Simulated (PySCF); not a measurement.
Two species compared at the same levels of theory.

First species: C3H8O2S2Si.
SMILES with atom numbers: `[CH3:1][S:2][CH2:3][O:4][C:5](=[S:6])[O:7][SiH3:8]` (hydrogens: H9, H10, H11 on C1; H12, H13 on C3; H14, H15, H16 on Si8)

Second species: trimethylhydrazine, C₃H₁₀N₂.
SMILES: `CNN(C)C`

Levels: B3LYP/def2-SVPD for dipole moment, HOMO energy, LUMO energy, HOMO–LUMO gap, static isotropic polarisability and electronic spatial extent ⟨r²⟩ about the centre of nuclear charge; TDDFT B3LYP/def2-SVPD for lowest singlet excitation; TDA B3LYP/def2-SVPD for lowest triplet excitation (Tamm–Dancoff); GFN2-xTB for rotational constant A and rotational constant C. Geometries: GFN2-xTB. All species are isolated and taken at one optimised geometry, non-relativistic unless stated; the electronic structure was computed with PySCF and density fitting.

Dipoles, sizes and rotational constants follow the conformer. The torsions of the flexible species, by atom-mapped SMILES:
- `[CH3:1][S:2][CH2:3][O:4][C:5](=[S:6])[O:7][SiH3:8]`: C1–S2–C3–O4 -69°, S2–C3–O4–C5 180°, C3–O4–C5–S6 -1°, O4–C5–O7–Si8 0°
- `[CH3:1][NH:2][N:3]([CH3:4])[CH3:5]`: C1–N2–N3–C4 -84°

```tsv
property	column X	column Y
dipole moment	3.54 D	1.23 D
HOMO energy	-6.39 eV	-6.22 eV
LUMO energy	-1.25 eV	0.43 eV
HOMO–LUMO gap	5.14 eV	6.65 eV
lowest singlet excitation	3.78 eV	5.75 eV
lowest triplet excitation (Tamm–Dancoff)	3.47 eV	5.55 eV
static isotropic polarisability	115.0 au	59.4 au
electronic spatial extent ⟨r²⟩ about the centre of nuclear charge	2023 bohr²	497 bohr²
rotational constant A	1.462 GHz	8.118 GHz
rotational constant C	0.544 GHz	2.921 GHz
```

(1) Which column belongs to which species?

(2) How does each property change from the first species to the second?

## Answers

(1) Column X is the first species and column Y the second. The first has 16 atoms and 88 electrons, the second 15 and 42.

(2) dipole moment -2.31 D; HOMO energy +0.17 eV; LUMO energy +1.68 eV; HOMO–LUMO gap +1.51 eV; lowest singlet excitation +1.97 eV; lowest triplet excitation (Tamm–Dancoff) +2.08 eV; static isotropic polarisability -55.6 au; electronic spatial extent ⟨r²⟩ about the centre of nuclear charge -1526 bohr²; rotational constant A +6.656 GHz; rotational constant C +2.377 GHz.

On the first: The vertical singlet–triplet gap S1 − T1 is 0.31 eV (TDDFT singlet less Tamm–Dancoff triplet; S1: HOMO→LUMO, weight 0.94; T1: HOMO→LUMO, weight 0.92). S1 lies 1.36 eV below the HOMO–LUMO gap; its leading configuration is HOMO→LUMO, weight 0.94.

On the second: The principal polarisabilities are 53.8, 57.8 and 66.8 au; their mean is the isotropic value. The 8 singlets span 5.75 to 7.10 eV, and their oscillator strengths add up to 0.19.

Run times: of two timed runs behind this (TDDFT B3LYP/def2-SVPD; inputs of 15 to 16 atoms), the shorter took 50 s of wall time and the longer 1.7 min, on one thread of Arm Neoverse N1 (where recorded). Some hosts were shared with other jobs, which can slow a run.
